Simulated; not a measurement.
Species: W I. Configuration: [Xe] 4f14 5d4 6s2. Calculated with a radial shooting solver on a logarithmic mesh with Libxc functionals: scalar-relativistic Kohn-Sham, PBEsol, spin-polarised, spherical densities, point nucleus; open shells are filled with parallel spins first (spin-orbit coupling, left out, can overturn this in heavy ions).

Local quantities along the radius. ELF = 1/(1 + alpha^2) is the electron localisation function; alpha = (tau - tau_W)/tau_unif compares the Pauli kinetic energy density with that of the uniform gas (summed over spins); s = |grad rho|/(2 (3 pi^2)^(1/3) rho^(4/3)) is the reduced gradient; r v_xc is r times the local exchange-correlation potential of spin up (hartree bohr); 4 pi r^2 rho is in e/bohr. tau is taken from the large components.

r (bohr)     ELF    alpha       s    r v_xc  4 pi r^2 rho
0.0007894  1.000  0.02243   1.012   -0.1014         5.353
0.001078   0.999  0.02352  0.8544   -0.1178         8.665
0.001462   0.999  0.02540  0.7431   -0.1405         13.64
0.001997   0.999  0.02865  0.6637   -0.1714         21.29
0.002706   0.999  0.03390  0.6140   -0.2095         31.93
0.003697   0.998  0.04309  0.5874   -0.2571         46.54
0.005011   0.997  0.05919  0.5838   -0.3108         63.82
0.006845   0.992  0.09150  0.6028   -0.3706         82.23
0.009277   0.975   0.1596  0.6438   -0.4279         96.26
0.01267    0.903   0.3275  0.7007   -0.4776         101.2
0.01718    0.660   0.7184  0.7253   -0.5107         95.99
0.02328    0.368    1.311  0.6023   -0.5377         89.75
0.0318     0.386    1.262  0.3496   -0.6145         98.53
0.0431     0.643   0.7444  0.2867   -0.7568         123.3
0.05888    0.737   0.5977  0.3985   -0.8722         136.0
0.0798     0.507   0.9867  0.4841   -0.8992         116.8
0.109      0.362    1.329  0.2839   -0.9492         105.7
0.1478     0.655   0.7254  0.2439    -1.151         123.4
0.2019     0.656   0.7238  0.4668    -1.205         104.2
0.2736     0.269    1.649  0.4000    -1.090         65.45
0.3737     0.583   0.8458  0.1706    -1.327         73.24
0.5065     0.695   0.6627  0.3935    -1.438         66.59
0.692      0.418    1.180  0.5825    -1.260         34.21
0.9378     0.402    1.219  0.4963    -1.181         18.90
1.281      0.589   0.8347  0.6210    -1.187         11.47
1.736      0.428    1.156  0.8459    -1.078         5.365
2.372      0.334    1.412  0.8736   -0.9625         2.465
3.215      0.468    1.066   1.098   -0.8601         1.236
4.392      0.448    1.110   1.961   -0.6486        0.4217
5.952      0.210    1.942   4.160   -0.4272       0.07945
8.132      0.029    5.826   11.56   -0.2491      0.006520
11.02      0.001    32.05   43.73  -0.08213     0.0002062

On this mesh the ELF has minima near r = 0.027, 0.11, 0.27, 0.81, 2.4 bohr, which separate the shells, and maxima near 0.059 (0.74), 0.17 (0.72), 0.44 (0.70), 1.3 (0.59), 3.7 (0.49).

Timing: the calculation behind this needed 0.42 s (wall time) on one thread of Arm Neoverse N1. The host was shared with other jobs.
